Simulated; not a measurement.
Born–Oppenheimer molecular dynamics of H₇N₃Si (11 atoms, charge 0, multiplicity 1). It goes on from the last frame of an earlier run, with new velocities.

All numbers below come from RKS BHLYP/STO-3G.

| Property | Result |
| --- | --- |
| ensemble | NVT, Langevin thermostat |
| time step | 0.5 fs |
| steps asked | 166 |
| set temperature | 500 K |
| friction | 0.05 /fs |
| temperature schedule | 41 steps to 500 K, then 125 steps to 1000 K |
| seed | 289911 |

First frame:

```xyz
11
Properties=species:S:1:pos:R:3
Si -0.061 -0.103 -0.040
N -0.082 -0.062 1.631
H 0.370 0.910 1.726
H 0.591 -0.666 2.085
H 1.292 -0.103 -0.585
N -0.780 1.471 -0.533
H -0.511 1.816 -1.472
H -1.831 1.516 -0.445
N -0.969 -1.470 -0.450
H -1.839 -1.685 0.031
H -0.479 -2.216 -1.045
```

Question: What does the run give?

Answer: The run went to its last step.

```yaml
steps_done: 166
time_covered: 83 fs
mean_temperature_over_the_second_half: 648 K
spread_of_the_potential_energy_over_the_second_half: 20.6 meV per atom
mean_potential_energy_of_the_second_half_above_the_start: -6.9 meV per atom
```

The schedule's set-point averaged 834 K over the second half and the system 648 K, so it lags behind the ramp. A run of 0.083 ps of so small a system gives no equilibrium averages. Limits of this set-up: minimal basis.

Question: What happens to the structure?

Answer: The same pairs are bonded in the first frame and the last. Pairs count as bonded within 1.25 times the sum of covalent radii (0.12 Å more for H–H). This is one draw of velocities; another would differ in detail.

Question: How do temperature and energy run in time?

Answer: 
```
time (fs)  T (K)  potential energy less start (eV)
        0    455                             0.000
        7    482                            -0.245
       14    430                            -0.296
       21    378                             0.012
       28    504                            -0.357
       35    449                            -0.215
       42    607                            -0.090
       49    517                            -0.245
       56    444                            -0.145
       63    485                             0.142
       70    980                            -0.390
       77    706                             0.399
```

Run time: 5 min on 1 thread of Arm Neoverse V1, on a shared host, peak memory 0.081 GiB.
